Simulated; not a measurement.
Values are calculated unless marked as measured or tabulated.
The titanium ion Ti4+, 18 electrons, occupied as [Ne] 3s1.5 3p6 4s0.5 (fractional occupations, a model configuration). Code: a radial shooting solver on a logarithmic mesh with Libxc functionals. Model: scalar-relativistic Kohn-Sham, PBE, spin-polarised, spherical densities, point nucleus; open shells are filled with parallel spins first.

Radial electron density D(r) = 4 pi r^2 rho(r):

r (bohr)  D(r) (e/bohr)  spin D(r)
0.002603         0.5866    0.00211
0.002958         0.7435    0.00268
0.003362         0.9404    0.00338
0.003821          1.186    0.00427
0.004343          1.493    0.00537
0.004936          1.872    0.00673
0.00561           2.340    0.00840
0.006377          2.913     0.0104
0.007247          3.609     0.0129
0.008237          4.449     0.0159
0.009437          5.520     0.0196
0.01073           6.716     0.0238
0.01219           8.108     0.0286
0.01385           9.703     0.0340
0.01575           11.50     0.0399
0.0179            13.48     0.0462
0.02034           15.59     0.0526
0.02312           17.79     0.0588
0.02628           19.97     0.0642
0.02986           22.02     0.0681
0.03394           23.80     0.0698
0.03858           25.16     0.0685
0.04384           25.96     0.0636
0.04983           26.12     0.0548
0.05664           25.60     0.0424
0.06437           24.50     0.0278
0.07316           23.01     0.0134
0.08315           21.45    0.00280
0.0945            20.22   0.000621
0.1074            19.67     0.0113
0.1221            20.08     0.0378
0.1399            21.59     0.0828
0.159             23.74      0.135
0.1807            26.00      0.185
0.2053            27.66      0.218
0.2334            27.99      0.219
0.2652            26.57      0.181
0.3015            23.41      0.113
0.3426            19.07     0.0386
0.3894            14.46   -0.00234
0.4426            10.59     0.0266
0.503             8.193      0.143
0.5717            7.444      0.331
0.6498            7.923      0.539
0.7385            8.806      0.693
0.8394            9.257      0.736
0.954             8.785      0.658
1.084             7.397      0.506
1.232             5.499      0.352
1.401             3.622      0.260
1.592             2.150      0.244
1.809             1.204      0.274
2.073            0.6651      0.303
2.356            0.4117      0.288
2.677            0.2641      0.230
3.043            0.1590      0.152
3.459           0.08282     0.0816
3.931           0.03530     0.0352
4.468           0.01179     0.0118
5.078          0.002984    0.00298
5.771         0.0005539   0.000554

D(r) has 3 maxima, at r = 0.0483, 0.224, 0.846 bohr, and minima at 0.109, 0.572 bohr, inside which lie 2.14, 10.37 electrons.

The calculation behind this took 0.12 s (wall time) on one thread of Arm Neoverse V2. The host was shared with other jobs.
